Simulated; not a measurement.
`[SiH3][C@@H]1N[Si@H]1Cl` + `[OH][GaH2]` → `[SiH3][O][GaH2]` + `Cl[SiH]1CN1` at 400 K and 1 bar (ligand exchange at the Si–C bond).

Program: an electronic-structure code. Geometries: PBE0-D4/def2-TZVP. ΔE: electronic, gas phase. CBS: MP2 limit from def2 TZ/QZ plus the TZ coupled-cluster correction, frozen cores. For Ga outer-core shells are correlated without core-valence functions, which leaves a few kJ/mol of doubt a bond. Scalar relativity is left out up to krypton.

```tsv
species	CCSD(T)/CBS energy (Eh)	H − E (kJ/mol)	S (J/(mol·K))
`[SiH3][C@@H]1N[Si@H]1Cl`	-1134.31463	212.6	395.8
`[OH][GaH2]`	-2000.92981	89.0	281.3
`[SiH3][O][GaH2]`	-2291.24790	140.3	359.9
`Cl[SiH]1CN1`	-844.03308	163.1	328.6
```

H − E and S are ideal-gas, rigid-rotor, harmonic terms from PBE0-D4/def2-TZVP, for one conformer and one mirror image of each species. 1 Eh = 2625.50 kJ/mol, R = 8.31446 J/(mol·K).

Q: By hand: ΔE, ΔH, ΔS and ΔG.

A: ΔE = (-2291.24790) + (-844.03308) − (-1134.31463) − (-2000.92981) = -0.03654 Eh = -95.9 kJ/mol. Δ(H − E) = 140.3 + 163.1 − 212.6 − 89.0 = 1.8, so ΔH = -94.1 kJ/mol. ΔS = 359.9 + 328.6 − 395.8 − 281.3 = 11.4 J/(mol·K). ΔG = -94.1 − 400 × (11.4)/1000 = -98.7 kJ/mol.

Q: By hand: the equilibrium constant, and the temperature at which ΔG would vanish if ΔH and ΔS stayed fixed.

A: log₁₀ K = −ΔG/(RT ln 10) = 12.9. ΔH and −TΔS have one sign here, so there is no such temperature.

The number of gas molecules stays the same, so ΔS is small and ΔH decides. A doubt of 5 kJ/mol in ΔE shifts log₁₀ K by 0.7 here. Other conformers and mirror images would add mixing entropy, several J/(mol·K) or more a flexible species. These are equilibria of isolated gas molecules and say nothing of rates. Largest T1 diagnostic: 0.015 (customary marks: 0.02 for closed shells, 0.045 for open ones).

ΔS is within the doubt of such terms, so its sign, and with it that verdict, could turn.

Wall times of runs on species here (5 to 11 atoms): PBE0-D4/def2-TZVP relaxation (4 runs), 13 to 43 s each; PBE0-D4/def2-TZVP vibrational analysis (4 runs), 48 s to 2.9 min each. They ran on 2 to 4 threads of various Arm Neoverse and Intel Xeon processors (where recorded). Some hosts were shared with other jobs. The program was a development build.
